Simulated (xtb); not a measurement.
C7H8CuN, charge -1, doublet, at the geometry of the source list (GFN-xTB shapes and energies of metal compounds can be far from the true ones) (the multiplicity is a formal guess). Base run: GFN2-xTB run with xtb.

Here is a job for xtb.
```
$ xtb mol.xyz --gfn 2 --chrg -1 --uhf 1 --json

# file mol.xyz
17

Cu    -0.15700000    -0.05940000    -0.22970000
C     -2.08770000    -0.64720000    -0.99490000
C     -1.12710000    -1.60180000    -1.39060000
C     -0.17370000    -0.95050000    -2.20060000
C     -0.54490000     0.40630000    -2.30600000
C     -1.72780000     0.59380000    -1.56120000
H     -2.98270000    -0.84810000    -0.42900000
H     -1.16110000    -2.65790000    -1.17820000
H      0.64870000    -1.42200000    -2.71350000
H     -0.05480000     1.14980000    -2.91310000
H     -2.29980000     1.50530000    -1.50130000
C      2.20380000     0.85620000     3.28850000
N      1.44550000     0.56290000     2.16050000
C      0.81160000     0.31330000     1.21620000
H      2.13080000     1.92260000     3.50960000
H      3.24720000     0.59390000     3.10520000
H      1.82920000     0.28290000     4.13840000
```

The base run was repeated with changes; each row names its change, and settings that it needs were set with it.

```
change                         ΔE vs base (kcal/mol)  SCF cycles
-----------------------------  ---------------------  ----------
base                                           0.000          15
charge = -1; multiplicity = 4                  118.0          34
charge = 0; multiplicity = 3                   162.4          28
charge = 1; multiplicity = 2                   340.6          16
charge = -1; multiplicity = 6                  245.4          36
charge = 0; multiplicity = 1                    72.2          14
charge = -2; multiplicity = 1                   76.9          29
```

All states are at the same geometry, so the differences are vertical. In GFN-xTB differences between charges lack an empirical shift and aren't ionisation energies, and spin states lack spin polarisation.
